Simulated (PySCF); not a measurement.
Cl2Ni, triplet, at a GFN2-xTB geometry (such geometries of metal compounds can be far from the true shape); CASSCF(8,9)/STO-3G run with PySCF.

Starting point, a job that works:

Here is a job for PySCF.
```python
from pyscf import gto, scf, mcscf
import numpy

mol = gto.Mole()
mol.atom = '''
    Ni    0.000000    0.000000    0.000000
    Cl    0.000000    0.000000    1.934827
    Cl   -0.000000   -0.000000   -1.934827
'''
mol.basis = 'sto-3g'
mol.charge = 0
mol.spin = 2
mol.verbose = 4
mol.build()

mf = scf.ROHF(mol)
mf.kernel()
mc = mcscf.CASSCF(mf, 9, 8)
mc.fix_spin_(ss=2.0)
mc.kernel()
occ = numpy.linalg.eigvalsh(mc.fcisolver.make_rdm1(mc.ci, mc.ncas, mc.nelecas))[::-1]
ss = mc.fcisolver.spin_square(mc.ci, mc.ncas, mc.nelecas)[0]
print('natural occupations', occ.round(4), ' <S^2>', round(ss, 4))
```

It converges to -2399.50136 Eh.

Edit:
```diff
 mf.kernel()
-mc = mcscf.CASSCF(mf, 9, 8)
+mc = mcscf.CASSCF(mf, 8, 9)
 mc.fix_spin_(ss=2.0)
```

Task: Predict the outcome of the edited job.

Result: The numbers of orbitals and electrons are swapped; PySCF takes orbitals first. The run stops with an error: `AssertionError`.

Edit:
```diff
 mf.kernel()
-mc = mcscf.CASSCF(mf, 9, 8)
+mc = mcscf.CASSCF(mf, 9, 9)
 mc.fix_spin_(ss=2.0)
```

Task: Predict the outcome of the edited job.

Result: The active electrons leave an odd number for the core. The run stops with an error: `AssertionError`.
